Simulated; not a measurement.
The americium ion Am12+, 83 electrons, occupied as [Hg] 5f1 6p2.

Method: Dirac Kohn-Sham, PBE, spin-unpolarised, spherical densities, finite nucleus; open shells fill j = l - 1/2 first; Fermi nuclear charge, rms radius 5.9048 fm; computed with a radial shooting solver on a logarithmic mesh with Libxc functionals.

Energy parts (eV):
part                       energy
total                  -828851.73
kinetic                1032067.93
electron-nucleus      -2137989.13
Hartree                 290684.72
exchange-correlation    -13615.25

Orbitals (lengths in bohr, moments of r in powers of bohr; r(max) is where P^2 peaks; r(90%) holds 90 % of the orbital's charge):
orbital  occ.  eigenvalue (eV)    r(max)  r(90%)
1s1/2       2        -125280.7  0.007664  0.0242
2s1/2       2        -23853.12   0.04622  0.0853
2p1/2       2        -23062.25   0.03266  0.0737
2p3/2       4        -18568.43   0.04199  0.0878
3s1/2       2        -6236.306    0.1307   0.207
3p1/2       2        -5869.453    0.1206   0.199
3p3/2       4        -4825.231    0.1391   0.226
3d3/2       4        -4239.935    0.1067   0.201
3d5/2       6        -4031.930    0.1115   0.209
4s1/2       2        -1768.039    0.2902   0.435
4p1/2       2        -1599.774    0.2857   0.437
4p3/2       4        -1322.664    0.3210   0.489
4d3/2       4        -1053.897    0.3082   0.494
4d5/2       6        -1003.413    0.3182   0.509
4f5/2       6        -649.9725    0.2684   0.510
4f7/2       8        -636.4168    0.2727   0.518
5s1/2       2        -550.0537    0.5963   0.877
5p1/2       2        -482.3520    0.6107   0.912
5p3/2       4        -412.3900    0.6810    1.02
5d3/2       4        -311.2182    0.7250    1.12
5d5/2       6        -300.2394    0.7465    1.16
5f5/2       1        -185.8601    0.8655    1.45
5f7/2       0        -183.8532    0.8772    1.47
6s1/2       2        -223.2546     1.185    1.70
6p1/2       2        -198.5640     1.251    1.81
6p3/2       0        -179.6946     1.379    1.97
6d3/2       0        -143.8271     1.561    2.25
6d5/2       0        -140.8637     1.598    2.30
7s1/2       0        -121.7705     2.142    2.89

The highest occupied level is 5f5/2 at -185.86 eV. The density falls to 0.001 e/bohr^3 at r = 2.48 bohr. For comparison, the ionisation energy in NIST's Atomic Spectra Database is 206 eV (theoretical). In exact Kohn-Sham theory the highest level is minus the ionisation energy; the functional's error, spin-orbit coupling or QED terms that a run lacks, the filling of open shells and the uncertainty of a tabulated value can all part the two. Summed over all electrons, <r^2> = 23.89 bohr^2, which gives a Langevin (diamagnetic) susceptibility term of -18.9 x 10^-6 cm^3/mol. The electron density at the nucleus is 7.885e+06 e/bohr^3.

Beside tabulated values, note that spin-unpolarised runs miss the spin-polarisation part of the exchange energy of open shells.

The calculation behind this took 0.18 s on one thread (processor not recorded).
